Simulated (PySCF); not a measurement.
These compounds are isomers of formula C8H11PSi.

A. `[SiH3]c1ccc(C2CC2)pc1`
B. `C1C(C2=C([SiH3])C=PC=C2)C1`
C. `[SiH3]P1Cc2ccccc2C1`

Spectrum 1. $^{1}$H NMR (500 MHz, computed): δ 7.60 (m, 2H), 7.43 (m, 2H), 3.50 (m, 3H), 3.26 (m, 4H). $^{13}$C{$^{1}$H} NMR (computed): δ 148.6 (C), 132.0 (CH), 131.6 (CH), 33.3 (CH2).

Spectrum 2. $^{1}$H NMR (500 MHz, computed): δ 9.36 (m, 1H), 7.94 (m, 1H), 7.85 (m, 1H), 4.57 (s, 3H), 1.94 (m, 1H), 1.46 (m, 2H), 1.04 (m, 2H). $^{13}$C{$^{1}$H} NMR (computed): δ 193.3 (C), 172.9 (CH), 140.6 (CH), 137.5 (C), 136.0 (CH), 25.9 (CH), 23.4 (CH2).

Spectrum 3. $^{1}$H NMR (500 MHz, computed): δ 9.56 (m, 1H), 9.31 (m, 1H), 8.12 (m, 1H), 4.69 (s, 3H), 2.30 (m, 1H), 1.01 (m, 2H), 0.70 (m, 2H). $^{13}$C{$^{1}$H} NMR (computed): δ 174.4 (CH), 168.3 (CH), 154.6 (C), 146.0 (C), 138.3 (CH), 23.4 (CH), 9.6 (CH2).

[PySCF 2.14: σ from GIAO-PBE0/pcSseg-1; coordinates at the GFN2-xTB level; one conformer; no solvent; relativity neglected; one averaged value for each set of equivalent atoms]

δ = σ(ref) − σ, references computed at the same level: TMS for $^{1}$H (σref 31.72) and $^{13}$C (σref 186.93). Splittings of carbon signals by F and P are missing where no couplings were computed. Where no couplings were computed, multiplicities follow the n + 1 count of equivalent neighbours, and m marks all less simple cases (inequivalent or close neighbours, rings, F or P nearby). Shifts are as computed. Against solution values, carbons near 30 ppm lie about +3 ppm off and those near 130 ppm about +5 ppm. Of 1211 compounds with measured shifts, 218 miss one by over three times the rms of a fit or turn the order of signals round; such compounds aren't used in these exercises.

Which spectrum belongs to which compound?

Results:

1–C, 2–A, 3–B.

- Spectrum 1 (C): 4 $^{13}$C signals; δC 132.0 is an aromatic CH; δC 131.6 is an aromatic CH.
- Spectrum 2 (A): 7 $^{13}$C signals; δC 136.0 is an aromatic CH; δC 25.9 is a three-membered-ring carbon.
- Spectrum 3 (B): 7 $^{13}$C signals; δC 138.3 is an aromatic CH; δC 23.4 is a three-membered-ring carbon.

Time and hardware: 3 timed runs behind this (PBE0/pcSseg-1 NMR shielding; inputs of 21 atoms) took 49 s to 2.7 min of wall time each, on one thread of Arm Neoverse V2 (where recorded). Some hosts were shared with other jobs, which can slow a run.
